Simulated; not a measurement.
Isolated molecules relaxed with PBE0-D4/def2-TZVP; ΔE leaves out vibrations. CCSD(T)/CBS is the MP2 limit (def2-TZVPP, def2-QZVPP) plus CCSD(T) − MP2 in def2-TZVPP, frozen cores. Functionals use def2-TZVPP. B3LYP here is the variant with VWN-RPA as its local correlation; programs differ in this. def2 core potentials past Kr. For Cd outer-core shells are correlated without core-valence functions, which leaves a few kJ/mol of doubt a bond. Each species was taken in one conformer, which may not be the lowest.

Consider the ligand exchange at the Si–C bond: `FC1([SiH3])COC1` + `[OH][Cd][F]` → `[F][Cd][O][SiH3]` + `FC1COC1`.

**Question.** Is it downhill or uphill in electronic energy at CCSD(T)/CBS, and by how much? (An estimate is asked.)

**Answer.** The calculation gave: Downhill: ΔE = -29.4 kcal/mol.

**Question.** What do these levels give: PBE-D4, B3LYP-D4, PBE0, CCSD/def2-TZVPP, CCSD(T)/def2-TZVPP, SCS-MP2/def2-QZVPP? (Best estimate.)

**Answer.** The calculation gave: PBE-D4 -25.0, B3LYP-D4 -29.2, PBE0 -28.7, CCSD/def2-TZVPP -31.8, CCSD(T)/def2-TZVPP -30.7, SCS-MP2/def2-QZVPP -31.7 kcal/mol.

Largest T1 diagnostic among the species: 0.017.

In def2-TZVPP, CCSD(T) changes the Hartree–Fock value by +7.7 kcal/mol (the triples alone add +1.1 kcal/mol) and MP2 changes it by +7.4 kcal/mol. From PBE to PBE0 (25 % exact exchange), in def2-TZVPP and without D4, ΔE moves by −2.7 kcal/mol. The D4 term adds +1.4 kcal/mol with B3LYP and +0.8 kcal/mol with PBE0; it sums over pairs of atoms, weighted by their polarisabilities, and B3LYP, whose exchange is more repulsive, gets the larger term.

Wall times of runs on species here (4 to 13 atoms): PBE0-D4/def2-TZVPP single point (4 runs), 1.6 to 3.2 s each on 2 to 4 threads, plus one NVIDIA H100 GPU for one of the runs; CCSD(T)/def2-TZVPP single point (4 runs), 6.5 to 98 s each on 2 to 4 threads, plus one NVIDIA H100 GPU for one of the runs. They ran on AMD EPYC 7R13 or Arm Neoverse V2 (where recorded). Some hosts and some GPUs were shared, so the times are rough. The program was a development build.
